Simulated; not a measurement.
Input (SVWN5/def2-TZVP):

Input:
```yaml
crystal:
  periodic: [false, false, false]
  atoms:
    - {symbol: S, position_ang: [-0.00000000, -0.00000000, -0.57933392]}
    - {symbol: F, position_ang: [0.00000000, 0.00000000, 1.02992697]}
basis:
  gaussian:
    orbitals: def2-TZVP
hamiltonian:
  xc: {name: SVWN5}
magnetization: {spin_polarized: true, initial_magnetization: 1}
relax: {f_tol: 0.003, max_steps: 100}
```

End of the output:

```
mean field evaluation 1: about -13496.7307 eV, gradient 1.6e1 eV
mean field evaluation 2: about -13491.7903 eV, gradient 4.3e1 eV
mean field evaluation 4: about -13497.3276 eV, gradient 4.2e0 eV
mean field evaluation 8: about -13497.3726 eV, gradient 2.8e0 eV
mean field evaluation 16: about -13497.4136 eV, gradient 3.0e-5 eV
mean field evaluation 32: about -13497.4136 eV, gradient 1.4e-4 eV
mean field -13497.41364963 eV, -496.0208027482 hartree, gradient 1.0e-5 eV, S^2 0.751461; 2 other end points of the search recorded, 0 dependent functions left out
the calculation of the forces begins
reference -13497.41366803 eV, -496.0208034246 hartree; 13, 12 occupied and 55, 56 virtual orbitals, 417 factors
relax step   1: F+E_penalty+E_count = -13497.41364963 eV  Δ(F+E_penalty+E_count) = +0.000e0 eV  max|allowed force component| = 3.723e-1 eV/Å  Δτ_max = 0.0000 Å  (83 SCF iters, accepted)
these checks for a lower state are left out or cut short: starts, cluster_reference, orbital_swaps, neighbouring_geometries, increment
integrals: 0.01 GiB planned
417 factors; their error is unknown
mean field: 0.13 GiB planned
mean field -13497.41501279 eV, -496.0208528434 hartree, gradient 1.3e-5 eV, S^2 0.751460; 0 other end points of the search recorded, 0 dependent functions left out
the calculation of the forces begins
reference -13497.41503122 eV, -496.0208535208 hartree; 13, 12 occupied and 55, 56 virtual orbitals, 417 factors
relax step   2: F+E_penalty+E_count = -13497.41501279 eV  Δ(F+E_penalty+E_count) = -1.363e-3 eV  max|allowed force component| = 2.393e-1 eV/Å  Δτ_max = 0.0022 Å  (30 SCF iters, accepted)
these checks for a lower state are left out or cut short: starts, cluster_reference, orbital_swaps, neighbouring_geometries, increment
integrals: 0.01 GiB planned
417 factors; their error is unknown
mean field: 0.13 GiB planned
mean field -13497.41594582 eV, -496.0208871317 hartree, gradient 1.3e-5 eV, S^2 0.751457; 0 other end points of the search recorded, 0 dependent functions left out
the calculation of the forces begins
reference -13497.41596430 eV, -496.0208878108 hartree; 13, 12 occupied and 55, 56 virtual orbitals, 417 factors
relax step   3: F+E_penalty+E_count = -13497.41594582 eV  Δ(F+E_penalty+E_count) = -9.330e-4 eV  max|allowed force component| = 6.673e-3 eV/Å  Δτ_max = 0.0040 Å  (29 SCF iters, accepted)
these checks for a lower state are left out or cut short: starts, cluster_reference, orbital_swaps, neighbouring_geometries, increment
integrals: 0.01 GiB planned
417 factors; their error is unknown
mean field: 0.13 GiB planned
mean field -13497.41594650 eV, -496.0208871567 hartree, gradient 1.3e-5 eV, S^2 0.751457; 0 other end points of the search recorded, 0 dependent functions left out
the calculation of the forces begins
reference -13497.41596498 eV, -496.0208878358 hartree; 13, 12 occupied and 55, 56 virtual orbitals, 417 factors
relax step   4: F+E_penalty+E_count = -13497.41594650 eV  Δ(F+E_penalty+E_count) = -6.816e-7 eV  max|allowed force component| = 1.294e-3 eV/Å  Δτ_max = 0.0001 Å  (20 SCF iters, accepted)
integrals: 0.01 GiB planned
417 factors; their error is unknown
mean field: 0.13 GiB planned
mean field evaluation 64: about -13497.3623 eV, gradient 3.2e0 eV
mean field -13497.41594650 eV, -496.0208871567 hartree, gradient 1.3e-5 eV, S^2 0.751457; 3 other end points of the search recorded, 0 dependent functions left out
the calculation of the forces begins
reference -13497.41596498 eV, -496.0208878358 hartree; 13, 12 occupied and 55, 56 virtual orbitals, 417 factors
Total energy: -13497.41596498 eV, -496.0208878358 hartree
Atom 0 at     0.000000     0.000000    -0.573255 Å, force     0.000000     0.000000     0.001294 eV/Å
Atom 1 at    -0.000000    -0.000000     1.023848 Å, force    -0.000000    -0.000000    -0.001294 eV/Å
Dipole moment:     0.000000     0.000000    -0.139012 e Å
```
